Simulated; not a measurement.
Input (CCSD(T)/def2-SVPD):

Input:
```yaml
crystal:
  periodic: [false, false, false]
  atoms:
    - {symbol: Zn, position_ang: [-0.11419047, 0.63406690, 0.80276160]}
    - {symbol: I, position_ang: [-0.16328001, 1.65911186, -1.70722325]}
    - {symbol: I, position_ang: [0.22791613, -2.01801765, 1.25282989]}
basis:
  gaussian:
    orbitals: def2-SVPD
total_charge: -1
magnetization: {spin_polarized: true, initial_magnetization: 1}
correlation: {method: ccsd_t, electrons: outside_noble_gas}
output: {forces: true}
```

Output:

```
Functional definition: HF
integrals: 0.27 GiB planned
1199 factors; integrals over basis functions are off by at most 1.9e-4 eV
mean field: 0.91 GiB planned
mean field evaluation 1: about -64518.4385 eV, gradient 8.7e0 eV
mean field evaluation 2: about -64518.5227 eV, gradient 8.7e0 eV
mean field evaluation 4: about -64519.4045 eV, gradient 1.8e0 eV
mean field evaluation 8: about -64519.5007 eV, gradient 3.6e-1 eV
mean field evaluation 16: about -64519.5060 eV, gradient 4.0e-5 eV
mean field evaluation 32: about -64516.8910 eV, gradient 1.2e0 eV
mean field evaluation 64: about -64515.8588 eV, gradient 3.9e-2 eV
mean field evaluation 96: about -64516.6702 eV, gradient 3.9e0 eV
mean field evaluation 128: about -64514.8729 eV, gradient 6.9e-1 eV
mean field -64519.50600193 eV, -2371.0481126790 hartree, gradient 3.7e-6 eV, S^2 0.755281; 1 other end points of the search recorded, 0 dependent functions left out
determinant -64519.50600193 eV, -2371.0481126790 hartree, with singles and doubles -64533.07975155 eV, -2371.5469387768 hartree
determinant -64516.91294043 eV, -2370.9528194267 hartree, with singles and doubles -64530.54725726 eV, -2371.4538713285 hartree
27 core orbitals not correlated
reference -64519.50600193 eV, -2371.0481126790 hartree; 14, 13 occupied and 63, 64 virtual orbitals, 1199 factors
densities: 0.96 GiB planned
second order -13.59301375 eV of doubles, -0.00000000 eV of singles
coupled cluster: 0.67 GiB planned
cycle   1  -13.57437390 eV  change   -6.2e-4 eV  update   1.3e-3
cycle   2  -13.57410135 eV  change    2.7e-4 eV  update   8.6e-4
cycle   3  -13.57418584 eV  change   -8.4e-5 eV  update   5.0e-4
cycle   4  -13.57432120 eV  change   -1.4e-4 eV  update   1.5e-4
cycle   5  -13.57451917 eV  change   -2.0e-4 eV  update   5.4e-5
cycle   6  -13.57454921 eV  change   -3.0e-5 eV  update   1.5e-5
cycle   7  -13.57454477 eV  change    4.4e-6 eV  update   6.3e-6
cycle   8  -13.57454432 eV  change    4.5e-7 eV  update   2.5e-6
cycle   9  -13.57454318 eV  change    1.1e-6 eV  update   1.2e-6
perturbative correction -0.39135421 eV, -0.0143820019 hartree
the calculation of the forces begins
Total energy: -64533.47189932 eV, -2371.5613499416 hartree
Atom 0 at    -0.114190     0.634067     0.802762 Å, force    -0.004596     0.025519     0.032308 eV/Å
Atom 1 at    -0.163280     1.659112    -1.707223 Å, force     0.006335    -0.050710     0.014395 eV/Å
Atom 2 at     0.227916    -2.018018     1.252830 Å, force    -0.001739     0.025191    -0.046704 eV/Å
Dipole moment:    -0.007866     0.043677     0.055297 e Å
```

The spin state was set by rule; other spins were not relaxed.
